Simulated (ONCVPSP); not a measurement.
**PW91 ONCV dataset for Tb (Z = 65), scalar-relativistic all-electron reference.**

The input file (ONCVPSP 4.0.1):

```
# ATOM AND REFERENCE CONFIGURATION
# atsym  z   nc   nv     iexc    psfile
  Tb 65.00    9    4  -109134      upf
#
#   n    l    f
    1    0    2.00
    2    0    2.00
    2    1    6.00
    3    0    2.00
    3    1    6.00
    3    2   10.00
    4    0    2.00
    4    1    6.00
    4    2   10.00
    4    3    9.00
    5    0    2.00
    5    1    6.00
    6    0    2.00
#
# PSEUDOPOTENTIAL AND OPTIMIZATION
# lmax
    3
#
#   l,   rc,      ep,       ncon, nbas, qcut
    0    1.90    0.00    4    9    5.50
    1    1.95    0.00    4    8    5.40
    2    1.60    0.16    4    8    6.10
    3    1.00    0.00    3    8   20.30
#
# LOCAL POTENTIAL
# lloc, lpopt,  rc(5),   dvloc0
    4    5    0.65    0.00
#
# VANDERBILT-KLEINMAN-BYLANDER PROJECTORs
# l, nproj, debl
    0    2    0.50
    1    2    1.40
    2    1    2.10
    3    2    3.90
#
# MODEL CORE CHARGE
# icmod, fcfact, rcfact
    0    0.00    0.00
#
# LOG DERIVATIVE ANALYSIS
# epsh1, epsh2, depsh
   -3.00    5.00    0.02
#
# OUTPUT GRID
# rlmax, drl
    6.00    0.01
#
# TEST CONFIGURATIONS
# ncnf
    4
# nvcnf
#   n    l    f
    4
    4    3    9.00
    5    0    2.00
    5    1    6.00
    6    0    1.00
#
    4
    4    3    9.00
    5    0    2.00
    5    1    6.00
    6    0    0.00
#
    4
    4    3    8.00
    5    0    2.00
    5    1    6.00
    6    0    0.00
#
    5
    4    3    9.00
    5    0    2.00
    5    1    6.00
    6    0    0.00
    6    1    1.00
#
```

Command:

```bash
oncvpsp.x < Tb.dat > Tb.out
```

The program printed (shortened: citation, most of the input echo, consistency checks and plot data are left out):

```
ONCVPSP  (Optimized Norm-Conservinng Vanderbilt PSeudopotential)
scalar-relativistic version 4.0.1

. Perdew, J. A. Chevary, S. H. Vosko, K. A. Jackson, M. R. Pederson, D. J. Singh, and C. Fiolhais,  Phys. Rev. B 46, 6671 (1992)
LXC   Correlation
LXC     Perdew & Wang 91 (GGA)
LXC     [1] J. P. Perdew. In P. Ziesche and H. Eschrig, editors, Proceedings of the 75. WE-Heraeus-Seminar and 21st Annual International Symposium on Electronic Structure of Solids, 11. Berlin, 1991. Akademie Verlag.
LXC     [2] J. P. Perdew, J. A. Chevary, S. H. Vosko, K. A. Jackson, M. R. Pederson, D. J. Singh, and C. Fiolhais,  Phys. Rev. B 46, 6671 (1992)

sratom123: lschfb convergence ERROR n,l,iter=   4   3   4
```

The run stopped because the all-electron bound-state solver failed for one shell.

The run took about 0.09 s on one core of a shared server CPU.
